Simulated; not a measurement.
Minus the highest occupied eigenvalue as an estimate of the ionisation energy, Mo to Mo19+. The LB94 potential has the -1/r tail that LDA and GGA lack but no energy functional. All-electron calculation, scalar-relativistic Kohn-Sham, LB94 model potential, spin-polarised, spherical densities, finite nucleus; open shells are filled with parallel spins first (spin-orbit coupling, left out, can overturn this in heavy ions); Fermi nuclear charge, rms radius 4.4091 fm. Program: a radial shooting solver on a logarithmic mesh with Libxc functionals.

species      configuration     HOMO  -e(HOMO) (eV)  <r> (bohr)  IE, NIST (eV)       kind
Mo            [Kr] 4d5 5s1    5s up          8.451        3.31          7.092       exp.
Mo+               [Kr] 4d5    4d up         16.772        1.84           16.2  semi-emp.
Mo2+              [Kr] 4d4    4d up         28.059        1.71           27.1  semi-emp.
Mo3+              [Kr] 4d3    4d up         40.758        1.60           40.3  semi-emp.
Mo4+              [Kr] 4d2    4d up         54.672        1.52          54.42  semi-emp.
Mo5+              [Kr] 4d1    4d up         69.695        1.44         68.827       exp.
Mo6+                  [Kr]       4p         126.38        1.15         125.64  semi-emp.
Mo7+     [Ar] 3d10 4s2 4p5  4p down         145.63        1.13            144       exp.
Mo8+     [Ar] 3d10 4s2 4p4  4p down         165.62        1.10          164.1       exp.
Mo9+     [Ar] 3d10 4s2 4p3    4p up         187.84        1.08            186  semi-emp.
Mo10+    [Ar] 3d10 4s2 4p2    4p up         208.98        1.06            209     theory
Mo11+    [Ar] 3d10 4s2 4p1    4p up         230.78        1.04          230.3  semi-emp.
Mo12+        [Ar] 3d10 4s2       4s         284.81       0.966          279.1  semi-emp.
Mo13+        [Ar] 3d10 4s1    4s up         309.41       0.951         302.60       exp.
Mo14+            [Ar] 3d10       3d         538.98       0.405          544.0  semi-emp.
Mo15+             [Ar] 3d9  3d down         590.63       0.397            591     theory
Mo16+             [Ar] 3d8  3d down         643.82       0.389            646     theory
Mo17+             [Ar] 3d7  3d down         698.49       0.382            702     theory
Mo18+             [Ar] 3d6  3d down         754.56       0.375            758     theory
Mo19+             [Ar] 3d5    3d up         824.31       0.367            829     theory

Reference values: NIST Atomic Spectra Database (exp. = measured, semi-emp. = semi-empirical, theory = theoretical value adopted there). Open shells are spherical and high-spin; term and fine-structure splittings are not resolved.

Time and hardware: 20 timed runs behind this took 0.12 to 3.8 s of wall time each (median 0.17 s), on one thread (processor not recorded).
